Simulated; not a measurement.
Values are calculated unless marked as measured or tabulated.
Ra52+, 36 electrons, occupied as [Kr].

Code: a radial shooting solver on a logarithmic mesh with Libxc functionals. Model: Dirac Kohn-Sham, BLYP, spin-unpolarised, spherical densities, finite nucleus; Fermi nuclear charge, rms radius 5.7211 fm.

Energy parts (hartree):
total: -23025.1855
kinetic: 27937.1620
electron-nucleus: -54990.7465
Hartree: 4359.2757
exchange-correlation: -330.8766

Orbitals (lengths in bohr, moments of r in powers of bohr; r(max) is where P^2 peaks; r(90%) holds 90 % of the orbital's charge):
orbital	occ.	eigenvalue (hartree)	r(max)	<r^2>	<1/r>	r(90%)	small-component weight
1s1/2	2	-3921.291	0.008784	0.0002965	113.4	0.0269	1.15e-01
2s1/2	2	-803.5488	0.05188	0.004389	28.45	0.0952	2.69e-02
2p1/2	2	-778.2557	0.03742	0.003049	28.41	0.0828	2.70e-02
2p3/2	4	-665.0483	0.04583	0.004212	21.67	0.0955	2.32e-02
3s1/2	2	-272.1724	0.1452	0.02765	10.55	0.228	9.42e-03
3p1/2	2	-260.9182	0.1346	0.02486	10.46	0.220	9.36e-03
3p3/2	4	-234.2706	0.1510	0.03056	8.695	0.242	8.31e-03
3d3/2	4	-216.5039	0.1162	0.02289	8.577	0.217	8.15e-03
3d5/2	6	-210.9094	0.1206	0.02440	8.204	0.223	7.88e-03
4s1/2	2	-128.7383	0.3079	0.1092	5.045	0.441	4.17e-03
4p1/2	2	-123.7583	0.3021	0.1065	4.970	0.439	4.09e-03
4p3/2	4	-114.8903	0.3278	0.1236	4.360	0.471	3.76e-03

The highest occupied level is 4p3/2 at -3126.3 eV. The electron density at the nucleus is 4.441e+06 e/bohr^3. Summed over all electrons, <r^2> = 1.423 bohr^2, which gives a Langevin (diamagnetic) susceptibility term of -1.13 x 10^-6 cm^3/mol. For comparison, the ionisation energy in NIST's Atomic Spectra Database is 3155 eV (theoretical). In exact Kohn-Sham theory the highest level is minus the ionisation energy, but local and semilocal functionals leave it too shallow, through self-interaction and a potential that decays too fast; potentials with the right tail come closer.

The run behind this needed 0.08 s (wall time) on one thread (processor not recorded).
